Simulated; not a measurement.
# Cost against result

Saddle point of CH5BF2S, closed shell (CH₃BF₂ ([CH3][B]([F])[F]) + H₂S → BHSF₂ ([F][B]([F])[SH]) + CH₄; bonds formed: B1–S6, C2–H5; bonds broken: B1–C2, H5–S6), PBE0-D4/def2-TZVP structure:

```csv
atom,x (Å),y (Å),z (Å)
B1,-0.8003,0.1915,-0.0282
C2,0.7744,0.0350,-0.7964
F3,-1.7190,-0.3877,-0.8242
F4,-0.9706,1.4773,0.3341
H5,0.3340,-0.5866,0.4002
S6,-0.6382,-0.9945,1.6751
H7,1.6230,0.5290,-0.3229
H8,1.0628,-0.9276,-1.2210
H9,0.4331,0.6677,-1.6214
H10,-0.0994,-0.0040,2.4046
```

Barriers are electronic and count from the start structure reached by relaxing down the imaginary mode.

Computed with an electronic-structure code (basis: as named in each row); correlated methods freeze the cores. B3LYP uses VWN-RPA correlation. Extrapolation: Hartree–Fock as exp(−7.88 √X), correlation as X^−2.97.

Times are rough, for one single point on 4 threads of a shared host (Arm Neoverse N1).

The estimate by CCSD(T) at an estimated basis limit (MP2 extrapolated from triple and quadruple zeta, plus CCSD(T) − MP2 in triple zeta) is 1.808 eV.

```csv
method,basis,time (s),barrier (eV),method less estimate
HF,STO-3G,under 1,3.603,1.795
PBE-D4,STO-3G,under 1,1.966,0.157
SPW92,def2-SVP,under 1,0.863,-0.945
B3LYP-D4,6-31G,1,1.858,0.050
PBE-D4,def2-SVP,1,1.243,-0.565
PBE0-D4,def2-SVP,1,1.450,-0.358
SPW92,def2-TZVPP,2,1.002,-0.807
PBE-D4,def2-TZVPP,3,1.354,-0.454
BLYP-D4,def2-TZVPP,3,1.682,-0.127
B3LYP-D4,def2-TZVPP,4,1.806,-0.002
BHLYP-D4,def2-TZVPP,4,2.048,0.240
PBE0-D4,def2-TZVPP,4,1.539,-0.269
CAM-B3LYP-D4,def2-TZVPP,5,1.876,0.067
wB97M-V,def2-SVP,6,1.674,-0.134
r2SCAN-D4,def2-TZVPP,6,1.489,-0.319
r2SCAN0-D4,def2-TZVPP,7,1.626,-0.183
CCSD(T),def2-SVP,8,1.916,0.108
B2PLYP,def2-TZVPP,8,1.844,0.036
RPA on PBE,def2-TZVPP,8,1.856,0.048
PBE-QIDH,def2-TZVPP,8,1.684,-0.124
wB97X-V,def2-TZVPP,11,1.812,0.003
wB97M-V,def2-TZVPP,12,1.794,-0.014
B97M-V,def2-TZVPP,13,1.709,-0.099
MP2,def2-QZVPP,30,1.693,-0.115
CCSD(T),def2-TZVPP,210,1.850,0.041
```

All methods are single points on the PBE0-D4 structures.

T1 diagnostic: at most 0.012.

Labels in which every atom is bracketed show which atoms are joined, not bond orders.
